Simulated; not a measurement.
`CN[SiH2][GaH2]` + H–F → `CN[SiH2]F` + `[GaH3]` at 298.15 K and 1 bar (cleavage of the Si–Ga bond).

Gas-phase electronic energies from the program, PBE0-D4/def2-TZVP geometries. CCSD(T)/CBS adds triple-zeta CCSD(T) − MP2 to the extrapolated MP2 energy (def2 sets, frozen cores). This one scheme is used for every species. For Ga outer-core shells are correlated without core-valence functions, which leaves a few kJ/mol of doubt a bond. Scalar relativity is left out up to krypton. Each species was taken in one conformer, which may not be the lowest.

```json
{"species": "`CN[SiH2][GaH2]`", "CCSD(T)/CBS energy (Eh)": "-2310.57822", "H − E (kJ/mol)": "245.7", "S (J/(mol·K))": "373.9"}
{"species": "H–F", "CCSD(T)/CBS energy (Eh)": "-100.39570", "H − E (kJ/mol)": "33.5", "S (J/(mol·K))": "173.6"}
{"species": "`CN[SiH2]F`", "CCSD(T)/CBS energy (Eh)": "-485.32263", "H − E (kJ/mol)": "214.9", "S (J/(mol·K))": "317.2"}
{"species": "`[GaH3]`", "CCSD(T)/CBS energy (Eh)": "-1925.70545", "H − E (kJ/mol)": "59.6", "S (J/(mol·K))": "218.4"}
```

H − E and S are ideal-gas, rigid-rotor, harmonic terms from PBE0-D4/def2-TZVP, for one conformer and one mirror image of each species. 1 Eh = 2625.50 kJ/mol, R = 8.31446 J/(mol·K).

Problem. By hand: ΔE, ΔH, ΔS and ΔG.

Solution. ΔE = (-485.32263) + (-1925.70545) − (-2310.57822) − (-100.39570) = -0.05416 Eh = -142.2 kJ/mol. Δ(H − E) = 214.9 + 59.6 − 245.7 − 33.5 = -4.7, so ΔH = -146.9 kJ/mol. ΔS = 317.2 + 218.4 − 373.9 − 173.6 = -11.9 J/(mol·K). ΔG = -146.9 − 298.15 × (-11.9)/1000 = -143.4 kJ/mol.

Problem. By hand: the equilibrium constant, and the temperature at which ΔG would vanish if ΔH and ΔS stayed fixed.

Solution. log₁₀ K = −ΔG/(RT ln 10) = 25.1. ΔG = 0 at ΔH/ΔS = 12345 K, far beyond where these terms or the molecules hold.

The number of gas molecules stays the same, so ΔS is small and ΔH decides. A doubt of 5 kJ/mol in ΔE shifts log₁₀ K by 0.9 here. Other conformers and mirror images would add mixing entropy, several J/(mol·K) or more a flexible species. These are equilibria of isolated gas molecules and say nothing of rates. Largest T1 diagnostic: 0.013 (customary marks: 0.02 for closed shells, 0.045 for open ones).

Wall-clock times of runs on species here (2 to 12 atoms): PBE0-D4/def2-TZVP relaxation (4 runs), 0.76 to 42 s each on 2 threads, plus one NVIDIA H100 GPU for one of the runs; PBE0-D4/def2-TZVP vibrational analysis (4 runs), 1.2 s to 3.2 min each on 2 threads, plus one NVIDIA H100 GPU for one of the runs. The processor was AMD EPYC 7R13 (where recorded). Some hosts and some GPUs were shared, and the program was a development build.
